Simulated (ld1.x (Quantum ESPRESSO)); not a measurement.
# PBEsol TM dataset for selenium (Se), scalar-relativistic all-electron reference.

Input for ld1.x (Quantum ESPRESSO) 7.5:

```
&input
   title='Se', zed=34., rel=1, dft='PBESOL', iswitch=3,
   config='[Ar] 3d10 4s2 4p2',
   nld=2, rlderiv=2.00, eminld=-5.0, emaxld=5.0, deld=0.02
 /
 &inputp
   pseudotype=2, tm=.true., lloc=-2, rcloc=1.55,
   nlcc=.true., rcore=1.15,
   file_pseudopw='Se.UPF', file_wfcaegen='ae.wfc', file_wfcncgen='nc.wfc', file_beta='beta', file_chi='chi'
 /
2
4S  1  0   2.00   0.00  1.30  1.30  0.0
4P  2  1   2.00   0.00  1.85  1.85  0.0
 &test
   configts(1)='4s2 4p2'
 /
```

Command:

```bash
ld1.x < Se.in > Se.out
```

Output (shortened: banner, matrices, multipoles, cross overlaps and the repeated all-electron block are left out):

```
Program LD1 v.7.5
     --------------------------- All-electron run ----------------------------

     Se
     scalar relativistic calculation

     atomic number is 34.00
     dft =PBESOL   lsd =0 sic =0 latt =0  beta=0.20 tr2=1.0E-14
     Exchange-correlation= PBESOL
                           (   1   4  10   8   0   0   0)
     mesh =1211 r(mesh) =  99.34906 a.u. xmin = -7.00 dx = 0.01250
     1 Ry =  13.60569312 eV, c = 137.03599908

     n l     nl                  e(Ry)          e(Ha)          e(eV)
     1 0     1S 1( 2.00)      -920.0933      -460.0467    -12518.5071
     2 0     2S 1( 2.00)      -119.7196       -59.8598     -1628.8687
     2 1     2P 1( 6.00)      -105.5350       -52.7675     -1435.8763
     3 0     3S 1( 2.00)       -17.3351        -8.6675      -235.8559
     3 1     3P 1( 6.00)       -12.9000        -6.4500      -175.5136
     3 2     3D 1(10.00)        -5.5728        -2.7864       -75.8219
     4 0     4S 1( 2.00)        -2.7686        -1.3843       -37.6685
     4 1     4P 1( 2.00)        -1.8735        -0.9368       -25.4906

     final scf error:  3.1E-15 reached in  31 iterations

     Etot =   -4854.311980 Ry,   -2427.155990 Ha,  -66046.279128 eV

     Ekin =    4953.171447 Ry,    2476.585723 Ha,   67391.330693 eV
     Encl =  -11654.269239 Ry,   -5827.134620 Ha, -158564.410844 eV
     Eh   =    2017.741972 Ry,    1008.870986 Ha,   27452.778069 eV
     Exc  =    -170.956160 Ry,     -85.478080 Ha,   -2325.977046 eV

     normalization and overlap integrals

     s(1S/1S) =  1.000000  <r> =   0.0441  <r2> =    0.0026  r(max) =   0.0287
     s(2S/2S) =  1.000000  <r> =   0.1961  <r2> =    0.0453  r(max) =   0.1651
     s(2P/2P) =  1.000000  <r> =   0.1712  <r2> =    0.0359  r(max) =   0.1318
     s(3S/3S) =  1.000000  <r> =   0.5744  <r2> =    0.3799  r(max) =   0.5021
     s(3P/3P) =  1.000000  <r> =   0.5896  <r2> =    0.4079  r(max) =   0.5021
     s(3D/3D) =  1.000000  <r> =   0.6287  <r2> =    0.4935  r(max) =   0.4544
     s(4S/4S) =  1.000000  <r> =   1.6905  <r2> =    3.2458  r(max) =   1.4713
     s(4P/4P) =  1.000000  <r> =   1.9829  <r2> =    4.5024  r(max) =   1.6882

     ------------------------ End of All-electron run ------------------------

     --------------------- Generating NC pseudopotential ---------------------

      Generating local potential from pseudized AE potential:
      Matching radius rcloc =   1.5500
      Enforcing V''(0)=0 (lloc=-2)

      Local pseudo, rcloc= 1.566 Estimated cut-off energy=    12.38 Ry

      Computing core charge for nlcc:

       r > 1.16 : true rho core
       r < 1.16 : rho core = a sin(br)/r    a=   6.96  b=   2.33

      Integrated core pseudo-charge :   4.49

      Wfc   4S  rcut= 1.315  Using Troullier-Martins method

      Wfc   4P  rcut= 1.866  Using Troullier-Martins method

     ------------------- End of pseudopotential generation -------------------

     Computing logarithmic derivative in   1.99852
     Computing logarithmic derivative in   1.99852
     Computing the partial wave expansion
     R is outside the sphere for l=    0 j= 0.00
     R is outside the sphere for l=    1 j= 0.00

     ---------------------- Testing the pseudopotential ----------------------

     Se
     scalar relativistic calculation

     atomic number is 34.00   valence charge is  6.00
     dft =PBESOL   lsd =0 sic =0 latt =0  beta=0.20 tr2=1.0E-14
     mesh =1211 r(mesh) =  99.34906 xmin = -7.00 dx = 0.01250

     n l     nl             e AE (Ry)        e PS (Ry)    De AE-PS (Ry)
     1 0     4S   1( 2.00)       -2.76859       -2.76859        0.00001
     2 1     4P   1( 2.00)       -1.87353       -1.87353        0.00001

     eps = 3.3E-15  iter =  4

     Etot =   -4854.311980 Ry,   -2427.155990 Ha,  -66046.279128 eV
     Etotps =   -22.424844 Ry,     -11.212422 Ha,    -305.105544 eV

     Ekin =       4.742274 Ry,       2.371137 Ha,      64.521921 eV
     Encl =     -28.165807 Ry,     -14.082904 Ha,    -383.215333 eV
     Ehrt =       7.822185 Ry,       3.911092 Ha,     106.426244 eV
     Ecxc =      -9.211124 Ry,      -4.605562 Ha,    -125.323722 eV
     (Ecc =      -5.898115 Ry,      -2.949057 Ha,     -80.247936 eV)
     Epseu=       2.387629 Ry,       1.193814 Ha,      32.485346 eV

     ---------------------- End of pseudopotential test ----------------------
```

Generation and configuration tests took about 1.7 s on one core of a shared server CPU.

Transferability test of the new file with ld1.x, input:

```
&input
   title='Se', zed=34., rel=1, dft='PBESOL', iswitch=2,
   config='[Ar] 3d10 4s2 4p2'
 /
 &test
   file_pseudo='Se.UPF', nconf=8,
   configts(1)='4s2 4p2',
   configts(2)='4s2 4p4',
   configts(3)='4s2 4p3',
   configts(4)='4s2 4p1',
   configts(5)='4s2 4p4.3',
   configts(6)='4s2 4p3.5',
   configts(7)='4s2 4p0',
   configts(8)='4s1 4p5'
 /
```

```bash
ld1.x < Se.test.in > Se.test.out
```

Pseudopotential blocks of its output, shortened (energy terms left out):

```
     ---------------------- Testing the pseudopotential ----------------------

     n l     nl             e AE (Ry)        e PS (Ry)    De AE-PS (Ry)
     1 0     4S   1( 2.00)       -2.76859       -2.76859        0.00001
     2 1     4P   1( 2.00)       -1.87353       -1.87353        0.00001

     eps = 3.3E-15  iter =  4

     Etot =   -4854.311980 Ry,   -2427.155990 Ha,  -66046.279128 eV
     Etotps =   -22.424844 Ry,     -11.212422 Ha,    -305.105542 eV

     ---------------------- End of pseudopotential test ----------------------

          ---------------------- Testing the pseudopotential ----------------------

     n l     nl             e AE (Ry)        e PS (Ry)    De AE-PS (Ry)
     1 0     4S   1( 2.00)       -1.27091       -1.27082       -0.00009
     2 1     4P   1( 4.00)       -0.47848       -0.47885        0.00036

     eps = 6.1E-15  iter = 13

     Etot =   -4856.606378 Ry,   -2428.303189 Ha,  -66077.495998 eV
     Etotps =   -24.719772 Ry,     -12.359886 Ha,    -336.329638 eV
     dEtot_ae =      -2.294398 Ry
     dEtot_ps =      -2.294929 Ry,   Delta E=       0.000531 Ry

     ---------------------- End of pseudopotential test ----------------------

          ---------------------- Testing the pseudopotential ----------------------

     n l     nl             e AE (Ry)        e PS (Ry)    De AE-PS (Ry)
     1 0     4S   1( 2.00)       -1.97535       -1.97502       -0.00033
     2 1     4P   1( 3.00)       -1.13318       -1.13322        0.00004

     eps = 3.1E-15  iter =  9

     Etot =   -4855.808946 Ry,   -2427.904473 Ha,  -66066.646387 eV
     Etotps =   -23.922004 Ry,     -11.961002 Ha,    -325.475442 eV
     dEtot_ae =      -1.496966 Ry
     dEtot_ps =      -1.497160 Ry,   Delta E=       0.000194 Ry

     ---------------------- End of pseudopotential test ----------------------

          ---------------------- Testing the pseudopotential ----------------------

     n l     nl             e AE (Ry)        e PS (Ry)    De AE-PS (Ry)
     1 0     4S   1( 2.00)       -3.62854       -3.63071        0.00217
     2 1     4P   1( 1.00)       -2.67908       -2.68046        0.00139

     eps = 4.9E-16  iter =  7

     Etot =   -4852.040763 Ry,   -2426.020381 Ha,  -66015.377641 eV
     Etotps =   -20.152764 Ry,     -10.076382 Ha,    -274.192329 eV
     dEtot_ae =       2.271217 Ry
     dEtot_ps =       2.272079 Ry,   Delta E=      -0.000862 Ry

     ---------------------- End of pseudopotential test ----------------------

          ---------------------- Testing the pseudopotential ----------------------

     n l     nl             e AE (Ry)        e PS (Ry)    De AE-PS (Ry)
     1 0     4S   1( 2.00)       -1.08238       -1.08236       -0.00002
     2 1     4P   1( 4.30)       -0.30363       -0.30404        0.00041

     eps = 1.1E-15  iter = 14

     Etot =   -4856.723386 Ry,   -2428.361693 Ha,  -66079.087967 eV
     Etotps =   -24.836916 Ry,     -12.418458 Ha,    -337.923457 eV
     dEtot_ae =      -2.411405 Ry
     dEtot_ps =      -2.412072 Ry,   Delta E=       0.000667 Ry

     ---------------------- End of pseudopotential test ----------------------

          ---------------------- Testing the pseudopotential ----------------------

     n l     nl             e AE (Ry)        e PS (Ry)    De AE-PS (Ry)
     1 0     4S   1( 2.00)       -1.61014       -1.60991       -0.00023
     2 1     4P   1( 3.50)       -0.79343       -0.79364        0.00021

     eps = 1.1E-15  iter =  9

     Etot =   -4856.289578 Ry,   -2428.144789 Ha,  -66073.185709 eV
     Etotps =   -24.402775 Ry,     -12.201387 Ha,    -332.016665 eV
     dEtot_ae =      -1.977597 Ry
     dEtot_ps =      -1.977931 Ry,   Delta E=       0.000334 Ry

     ---------------------- End of pseudopotential test ----------------------

          ---------------------- Testing the pseudopotential ----------------------

     n l     nl             e AE (Ry)        e PS (Ry)    De AE-PS (Ry)
     1 0     4S   1( 2.00)       -4.53837       -4.54673        0.00836  !
     2 1     4P   1( 0.00)       -3.53334       -3.53970        0.00637  !

     eps = 1.7E-17  iter =  7

     Etot =   -4848.938396 Ry,   -2424.469198 Ha,  -65973.167787 eV
     Etotps =   -17.046479 Ry,      -8.523239 Ha,    -231.929157 eV
     dEtot_ae =       5.373584 Ry
     dEtot_ps =       5.378365 Ry,   Delta E=      -0.004781 Ry

     ---------------------- End of pseudopotential test ----------------------

          ---------------------- Testing the pseudopotential ----------------------

     n l     nl             e AE (Ry)        e PS (Ry)    De AE-PS (Ry)
     1 0     4S   1( 1.00)       -1.33172       -1.33255        0.00084
     2 1     4P   1( 5.00)       -0.52374       -0.52409        0.00036

     eps = 4.2E-15  iter = 12

     Etot =   -4855.806121 Ry,   -2427.903061 Ha,  -66066.607952 eV
     Etotps =   -23.919456 Ry,     -11.959728 Ha,    -325.440778 eV
     dEtot_ae =      -1.494141 Ry
     dEtot_ps =      -1.494612 Ry,   Delta E=       0.000471 Ry

     ---------------------- End of pseudopotential test ----------------------
```
